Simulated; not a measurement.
Values are calculated unless marked as measured or tabulated.
Pa80+, configuration [Ne] 3s1.

Level of theory: scalar-relativistic Kohn-Sham, BLYP, spin-polarised, spherical densities, point nucleus; open shells are filled with parallel spins first (spin-orbit coupling, left out, can overturn this in heavy ions) (a radial shooting solver on a logarithmic mesh with Libxc functionals).

Energy parts (eV):
part                       energy
total                  -492311.75
kinetic                 609890.44
electron-nucleus      -1128038.58
Hartree                  30914.94
exchange-correlation     -5078.55

Orbitals (lengths in bohr, moments of r in powers of bohr; r(max) is where P^2 peaks; r(90%) holds 90 % of the orbital's charge):
| orbital | occ. | eigenvalue (eV) | r(90%) | <r^4> | r(max) | <r> |
|---|---|---|---|---|---|---|
| 1s up | 1 | -121142.9 | 0.0256 | 2.058e-07 | 0.008269 | 0.01385 |
| 1s down | 1 | -121136.5 | 0.0256 | 2.058e-07 | 0.008270 | 0.01385 |
| 2s up | 1 | -28700.01 | 0.0896 | 0.00002673 | 0.04874 | 0.05749 |
| 2s down | 1 | -28693.43 | 0.0895 | 0.00002669 | 0.04875 | 0.05748 |
| 2p up | 3 | -25230.96 | 0.0868 | 0.00002352 | 0.04143 | 0.05321 |
| 2p down | 3 | -25224.78 | 0.0867 | 0.00002348 | 0.04143 | 0.05319 |
| 3s up | 1 | -11818.70 | 0.202 | 0.0007112 | 0.1319 | 0.1388 |
| 3s down | 0 | -11785.11 | 0.203 | 0.0007161 | 0.1318 | 0.1389 |
| 3p up | 0 | -10814.35 | 0.207 | 0.0007658 | 0.1323 | 0.1394 |
| 3p down | 0 | -10782.37 | 0.207 | 0.0007733 | 0.1322 | 0.1395 |
| 3d up | 0 | -10162.01 | 0.188 | 0.0005059 | 0.1053 | 0.1237 |
| 3d down | 0 | -10135.28 | 0.188 | 0.0005088 | 0.1050 | 0.1236 |
| 4s up | 0 | -6351.664 | 0.363 | 0.007686 | 0.2608 | 0.2574 |
| 4f up | 0 | -5568.677 | 0.317 | 0.004178 | 0.1938 | 0.2186 |

The highest occupied level is 3s up at -11818.7 eV. Summed over all electrons, <r^2> = 0.05114 bohr^2, which gives a Langevin (diamagnetic) susceptibility term of -0.0405 x 10^-6 cm^3/mol. The density falls to 0.001 e/bohr^3 at r = 0.40 bohr. Spin moment in Bohr magnetons: 1. For comparison, the ionisation energy in NIST's Atomic Spectra Database is 11840 eV (theoretical). In exact Kohn-Sham theory the highest level is minus the ionisation energy, but local and semilocal functionals leave it too shallow, through self-interaction and a potential that decays too fast; potentials with the right tail come closer.

Run time: the run behind this needed 0.12 s (wall time) on one thread (processor not recorded).
